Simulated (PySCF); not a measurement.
A side-by-side comparison of computed properties.

First species: C₃H₁₁F₂NSi₂.
SMILES: `CCN[SiH2][SiH2]C(F)F`

Second species: C₆H₁₁FN₂Si.
Bonds: C1–C2, C2–C3, C2–N4, N4–N5 (aromatic), N5–C6 (aromatic), C6–F7, C6–C8 (aromatic), C8–C9 (aromatic), C9–Si10, N4–C9 (aromatic). Hydrogens: H11, H12, H13 on C1; H14 on C2; H15, H16, H17 on C3; H18 on C8; H19, H20, H21 on Si10.

Levels: PBE0/pcSseg-1 for dipole moment, HOMO energy, LUMO energy and HOMO–LUMO gap; GFN2-xTB for rotational constant A and rotational constant C. Geometries: GFN2-xTB. All species are isolated and taken at one optimised geometry, non-relativistic unless stated; the electronic structure was computed with PySCF and density fitting.

The conformers computed, where there is a choice (atom-mapped SMILES and torsion angles):
- `[CH3:1][CH2:2][NH:3][SiH2:4][SiH2:5][CH:6]([F:7])[F:8]`: C1–C2–N3–Si4 -142°, C2–N3–Si4–Si5 54°, N3–Si4–Si5–C6 179°, Si4–Si5–C6–F7 -58°
- `[CH3:1][CH:2]([CH3:3])[n:4]1[n:5][c:6]([F:7])[cH:8][c:9]1[SiH3:10]`: C1–C2–N4–N5 -61°

```csv
property,column X,column Y
dipole moment,2.82 D,3.37 D
HOMO energy,-6.81 eV,-7.13 eV
LUMO energy,-0.56 eV,-0.23 eV
HOMO–LUMO gap,6.25 eV,6.90 eV
rotational constant A,2.990 GHz,1.234 GHz
rotational constant C,0.538 GHz,0.636 GHz
```

(1) Which column belongs to which species?

(2) How does each property change from the first species to the second?

Results:

(1) Column X is the first species and column Y the second. The first has 19 atoms and 82 electrons, the second 21 and 84.

(2) dipole moment +0.55 D; HOMO energy -0.32 eV; LUMO energy +0.33 eV; HOMO–LUMO gap +0.65 eV; rotational constant A -1.756 GHz; rotational constant C +0.098 GHz.

On the first: A dipole of 2.82 D is allowed in C1, and pure rotational transitions are dipole-allowed. The dipole matches unit charges of opposite sign 0.59 Å apart (1 e·Å = 4.8032 D).

On the second: A dipole of 3.37 D is allowed in Cs, and pure rotational transitions are dipole-allowed. The dipole matches unit charges of opposite sign 0.70 Å apart (1 e·Å = 4.8032 D).

Of two timed runs behind this (PBE0/pcSseg-1 NMR shielding; inputs of 19 to 21 atoms), the shorter took 55 s of wall time and the longer 56 s, on one thread of Arm Neoverse N1 or Arm Neoverse V1. The hosts were shared with other jobs.
